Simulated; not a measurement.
Reactions of H$_{7}$OPSi$_{2}$ (`OP[SiH2][SiH3]`).

Gas-phase electronic energies from the program, PBE0-D4/def2-TZVP geometries. CBS: MP2 limit from def2 TZ/QZ plus the TZ coupled-cluster correction, frozen cores. This one scheme is used for every species. Double bonds are as drawn, so ΔE can hold a change between cis and trans. Functionals use def2-TZVPP. For Ga, Se outer-core shells are correlated without core-valence functions, which leaves a few kJ/mol of doubt a bond. Scalar relativity is left out up to krypton. One conformer a species, not always the lowest. Close contacts that the SMILES don't draw, and that count in the energies: Ga···O 2.19 Å in `OP[SiH2][GaH2]`.

| reaction | PBE-D4 (kcal/mol) | CCSD(T)/CBS(def2) (kcal/mol) |
| --- | --- | --- |
| `OP[SiH2][SiH3]` + `N[SiH2][SeH]` → `N[SiH2][SiH3]` + `OP[SiH2][SeH]` | 4.4 | 4.3 |
| `OP[SiH2][SiH3]` + `[NH2][AlH][SeH]` → `[SiH3][NH][AlH][SeH]` + `OP[SiH3]` | -6.8 | -11.6 |
| `OP[SiH2][SiH3]` + `O[SiH2]B(O)F` → `O[SiH2]PO` + `OB(F)[SiH2][SiH3]` | -2.5 | -2.4 |
| `OP[SiH2][SiH3]` + `[NH2][Al]([NH2])[SH]` → `[NH2][Al]([NH2])[SiH2][SiH3]` + `OPS` | 13.3 | 17.0 |
| `OP[SiH2][SiH3]` + `NB(S)S` → `NB(S)[SiH2][SiH3]` + `OPS` | 8.0 | 9.6 |
| `OP[SiH2][SiH3]` + `C/N=[C](\C)[GaH2]` → `OP[SiH2][GaH2]` + `C/N=C(\C)[SiH3]` | -11.9 | -13.0 |
| `OP[SiH2][SiH3]` + `[F][Al]([Cl])[SeH]` → `OP[SiH2][SeH]` + `[F][Al]([SiH3])[Cl]` | 10.5 | 11.5 |
| `OP[SiH2][SiH3]` → `OP([SiH3])[SiH3]` | -2.3 | -2.9 |
| `OP[SiH2][SiH3]` + `O[Si](F)(Cl)Cl` → `O[SiH2]PO` + `F[Si]([SiH3])(Cl)Cl` | 6.4 | 7.1 |
| `OP[SiH2][SiH3]` + `[GaH3]` → `OP[SiH2][GaH2]` + SiH₄ | -11.6 | -13.4 |

Largest T1 diagnostic: 0.014, for `OP[SiH2][GaH2]`.

Wall times of runs on species here (4 to 14 atoms): PBE-D4/def2-TZVPP single point (25 runs), 0.6 to 7.5 s each on 2 to 4 threads, plus one NVIDIA H100 GPU for one of the runs; PBE0-D4/def2-TZVP vibrational analysis (17 runs), 9 s to 2.7 min each on 2 to 4 threads, plus one NVIDIA H100 GPU for one of the runs. They ran on various AMD EPYC, Arm Neoverse and Intel Xeon processors (where recorded). Some hosts and some GPUs were shared with other jobs. The program was a development build.
